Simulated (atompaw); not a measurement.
Building the PAW (atompaw) potential for Sr (PBE, scalar-relativistic).

atompaw 4.2.0.5 input, output lines left out:

```
Sr 38
GGA-PBE scalarrelativistic loggrid 1500 logderivrange -2 5 176
5 5 4 0 0 0
5 1 0
4 2 0
0 0 0
c
c
c
c
v
c
c
c
v
c
v
2
3.00 2.65 2.10 1.80
y
1.5
n
y
0.8
n
y
4.65
n
custom rrkj vanderbiltortho sinc
bessel
3.00
3.00
3.00
3.00
3.00
3.00
```

All-electron outer shells of the reference configuration (PBE, scalar-relativistic, ld1.x):

```
shell  level (eV)  outermost node (bohr)  outermost maximum (bohr)
   4s      -40.90                   0.59                      1.19
   4p      -22.82                   0.61                      1.33
   5s       -3.53                   1.65                      3.72
   5p       -1.28                   1.96                      4.83
   4d       -1.28                   0.65                      2.12
```

Calculated quality:

```json
{
 "Cutoffs needed": "6 Ry and 6 Ry (the cutoffs (Ry, on a coarse ladder) from which the occupation-weighted sum of valence levels, in a spherical-Bessel basis at the reference potential, stays within 10 and 1 mRy of its value at 400 Ry) The cutoffs count occupied waves only; the empty 5p level needs 15 Ry at the loose tolerance.",
 "Ghost test": "ghost states, extra bound levels that the all-electron valence spectrum of the same l lacks: p at -24.8 eV, s at -6.6 eV; a true bound ghost makes a file unfit for plane-wave use (spherical-Bessel basis up to 400 Ry, 20 bohr box)",
 "Lowest eigenvalue of the overlap operator": "0.00 (p channel)",
 "Overlap eigenvalues printed by atompaw (projector basis)": "0.00949, 0.124, 0.153, 5.63, 257, 310",
 "Share of each valence orbital outside the PAW sphere": "5s 82 %, 5p 94 %, 4d 52 %"
}
```

Generation and tests took about 5.3 s on one core of a shared server CPU.
